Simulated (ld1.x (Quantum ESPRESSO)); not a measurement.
Building the RRKJ potential for technetium (Tc) (PBE, scalar-relativistic).

The input file (ld1.x (Quantum ESPRESSO) 7.5):

```
&input
   title='Tc', zed=43., rel=1, dft='PBE', iswitch=3,
   config='[Kr] 4d5 5s2 5p0',
   nld=3, rlderiv=3.90, eminld=-2.0, emaxld=5.0, deld=0.02
 /
 &inputp
   pseudotype=2, tm=.false., rho0=0.02, lloc=-2, rcloc=2.35,
   nlcc=.false.,
   file_pseudopw='Tc.UPF', file_wfcaegen='ae.wfc', file_wfcncgen='nc.wfc', file_beta='beta', file_chi='chi'
 /
3
5S  1  0   2.00   0.00  2.85  2.85  0.0
5P  2  1   0.00   0.00  3.60  3.60  0.0
4D  3  2   5.00   0.00  2.15  2.15  0.0
 &test
   configts(1)='4d5 5s2 5p0'
 /
```

Command:

```bash
ld1.x < Tc.in > Tc.out
```

The program printed (shortened: banner, matrices, multipoles, cross overlaps and the repeated all-electron block are left out):

```
Program LD1 v.7.5
     --------------------------- All-electron run ----------------------------

     Tc
     scalar relativistic calculation

     atomic number is 43.00
     dft =PBE   lsd =0 sic =0 latt =0  beta=0.20 tr2=1.0E-14
     Exchange-correlation= PBE
                           (   1   4   3   4   0   0   0)
     mesh =1231 r(mesh) = 100.86670 a.u. xmin = -7.00 dx = 0.01250
     1 Ry =  13.60569312 eV, c = 137.03599908

     n l     nl                  e(Ry)          e(Ha)          e(eV)
     1 0     1S 1( 2.00)     -1533.8247      -766.9124    -20868.7484
     2 0     2S 1( 2.00)      -218.8342      -109.4171     -2977.3903
     2 1     2P 1( 6.00)      -195.8504       -97.9252     -2664.6804
     3 0     3S 1( 2.00)       -38.1192       -19.0596      -518.6378
     3 1     3P 1( 6.00)       -30.5742       -15.2871      -415.9830
     4 0     4S 1( 2.00)        -5.3933        -2.6966       -73.3789
     4 1     4P 1( 6.00)        -3.3326        -1.6663       -45.3425
     3 2     3D 1(10.00)       -18.3662        -9.1831      -249.8853
     4 2     4D 1( 5.00)        -0.4896        -0.2448        -6.6620
     5 0     5S 1( 2.00)        -0.3706        -0.1853        -5.0429
     5 1     5P 1( 0.00)        -0.1029        -0.0514        -1.3994

     final scf error:  3.4E-15 reached in  30 iterations

     Etot =   -8571.189731 Ry,   -4285.594865 Ha, -116616.977176 eV

     Ekin =    8850.475970 Ry,    4425.237985 Ha,  120416.860039 eV
     Encl =  -20656.530526 Ry,  -10328.265263 Ha, -281046.415320 eV
     Eh   =    3491.280887 Ry,    1745.640443 Ha,   47501.296354 eV
     Exc  =    -256.416062 Ry,    -128.208031 Ha,   -3488.718250 eV

     normalization and overlap integrals

     s(1S/1S) =  1.000000  <r> =   0.0343  <r2> =    0.0016  r(max) =   0.0224
     s(2S/2S) =  1.000000  <r> =   0.1496  <r2> =    0.0264  r(max) =   0.1257
     s(2P/2P) =  1.000000  <r> =   0.1304  <r2> =    0.0208  r(max) =   0.1004
     s(3S/3S) =  1.000000  <r> =   0.4154  <r2> =    0.1976  r(max) =   0.3730
     s(3P/3P) =  1.000000  <r> =   0.4163  <r2> =    0.2016  r(max) =   0.3638
     s(4S/4S) =  1.000000  <r> =   1.0575  <r2> =    1.2673  r(max) =   0.9525
     s(4P/4P) =  1.000000  <r> =   1.1723  <r2> =    1.5755  r(max) =   1.0266
     s(3D/3D) =  1.000000  <r> =   0.3990  <r2> =    0.1910  r(max) =   0.3131
     s(4D/4D) =  1.000000  <r> =   1.7230  <r2> =    3.6611  r(max) =   1.2697
     s(5S/5S) =  1.000000  <r> =   3.3005  <r2> =   12.5253  r(max) =   2.7218
     s(5P/5P) =  1.000000  <r> =   4.7768  <r2> =   26.9781  r(max) =   3.6741

     ------------------------ End of All-electron run ------------------------

     --------------------- Generating NC pseudopotential ---------------------

      Generating local potential from pseudized AE potential:
      Matching radius rcloc =   2.3500
      Enforcing V''(0)=0 (lloc=-2)

      Local pseudo, rcloc= 2.372 Estimated cut-off energy=     5.81 Ry

      Wfc   5S  rcut= 2.826  Estimated cut-off energy=        5.63 Ry
      Using 4 Bessel functions for this wfc, rho(0) = 0.020
      This function has    0 nodes for 0 < r <    2.826

      Wfc   5P  rcut= 3.628  Estimated cut-off energy=       13.17 Ry
      This function has    0 nodes for 0 < r <    3.628

      Wfc   4D  rcut= 2.146  Estimated cut-off energy=       50.99 Ry
      This function has    0 nodes for 0 < r <    2.146

     ------------------- End of pseudopotential generation -------------------

     Computing logarithmic derivative in   3.88673
     Computing logarithmic derivative in   3.88673
     Computing the partial wave expansion
     R is outside the sphere for l=    0 j= 0.00
     R is outside the sphere for l=    1 j= 0.00
     R is outside the sphere for l=    2 j= 0.00

     ---------------------- Testing the pseudopotential ----------------------

     Tc
     scalar relativistic calculation

     atomic number is 43.00   valence charge is  7.00
     dft =PBE   lsd =0 sic =0 latt =0  beta=0.20 tr2=1.0E-14
     mesh =1231 r(mesh) = 100.86670 xmin = -7.00 dx = 0.01250

     n l     nl             e AE (Ry)        e PS (Ry)    De AE-PS (Ry)
     3 2     4D   1( 5.00)       -0.48964       -0.48965        0.00000
     1 0     5S   1( 2.00)       -0.37064       -0.37064        0.00000
     2 1     5P   1( 0.00)       -0.10285       -0.10285        0.00000

     eps = 8.8E-16  iter =  4

     Etot =   -8571.189731 Ry,   -4285.594865 Ha, -116616.977176 eV
     Etotps =   -22.615663 Ry,     -11.307831 Ha,    -307.701770 eV

     Ekin =      21.878102 Ry,      10.939051 Ha,     297.666736 eV
     Encl =     -48.880019 Ry,     -24.440010 Ha,    -665.046545 eV
     Ehrt =      20.794806 Ry,      10.397403 Ha,     282.927749 eV
     Ecxc =      -4.658502 Ry,      -2.329251 Ha,     -63.382152 eV
     Epseu=     -11.750049 Ry,      -5.875024 Ha,    -159.867558 eV

     ---------------------- End of pseudopotential test ----------------------
```

Generation and configuration tests took about 1.9 s on one core of a shared server CPU.
